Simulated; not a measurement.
Cf3+, 95 electrons, occupied as [Rn] 5f6 6d2 7p1 (not the ground configuration).

All-electron calculation, Dirac Kohn-Sham, PBEsol, spin-unpolarised, spherical densities, finite nucleus; open shells fill j = l - 1/2 first; Fermi nuclear charge, rms radius 5.84 fm (estimated from 0.836 A^(1/3) + 0.57 fm). Program: a radial shooting solver on a logarithmic mesh with Libxc functionals.

Energy parts (eV):
total: -899735.14
kinetic: 1141945.76
electron-nucleus: -2355325.19
Hartree: 328045.31
exchange-correlation: -14401.02

Orbitals (lengths in bohr, moments of r in powers of bohr; <r^-3> diverges for s and p1/2; r(90%) holds 90 % of the orbital's charge):
orbital  occ.  eigenvalue (eV)  r(90%)  <r^-3>  small-component weight
1s1/2       2        -135113.7  0.0231       -                1.48e-01
2s1/2       2        -25901.10  0.0814       -                3.53e-02
2p1/2       2        -25070.05  0.0700       -                3.55e-02
2p3/2       4        -19807.29  0.0848   44550                2.92e-02
3s1/2       2        -6706.201   0.198       -                1.22e-02
3p1/2       2        -6318.272   0.190       -                1.22e-02
3p3/2       4        -5085.820   0.217   11360                1.03e-02
3d3/2       4        -4470.800   0.193    2036                1.02e-02
3d5/2       6        -4230.296   0.201    1506                9.79e-03
4s1/2       2        -1806.462   0.414       -                4.55e-03
4p1/2       2        -1626.592   0.415       -                4.45e-03
4p3/2       4        -1294.918   0.468    3106                3.73e-03
4d3/2       4        -1009.198   0.471   529.8                3.52e-03
4d5/2       6        -949.6520   0.486   380.4                3.35e-03
4f5/2       6        -573.2629   0.482   97.66                3.01e-03
4f7/2       8        -556.9335   0.489   90.59                2.94e-03
5s1/2       2        -450.0969   0.830       -                1.56e-03
5p1/2       2        -376.4476   0.863       -                1.46e-03
5p3/2       4        -291.4069   0.974   794.3                1.20e-03
5d3/2       4        -182.7291    1.09   116.5                9.94e-04
5d5/2       6        -169.8825    1.12   82.36                9.37e-04
5f5/2       6         -49.9916    1.58   12.57                5.50e-04
5f7/2       0         -47.9756    1.62   11.45                5.30e-04
6s1/2       2         -97.9816    1.77       -                4.18e-04
6p1/2       2         -74.5325    1.94       -                3.51e-04
6p3/2       4         -58.5022    2.24   144.5                2.67e-04
6d3/2       2         -30.8132    3.01   13.94                1.54e-04
6d5/2       0         -29.3008    3.13   9.659                1.42e-04
7p1/2       1         -22.0760    4.50       -                7.16e-05
7p3/2       0         -19.2230    5.03   26.98                5.89e-05

The highest occupied level is 7p1/2 at -22.076 eV. The configuration is held as typed, so some empty levels lie below it. Summed over all electrons, <r^2> = 61.43 bohr^2, which gives a Langevin (diamagnetic) susceptibility term of -48.7 x 10^-6 cm^3/mol. The electron density at the nucleus is 1.026e+07 e/bohr^3.

Timing: the calculation behind this took 0.29 s on one thread (processor not recorded).
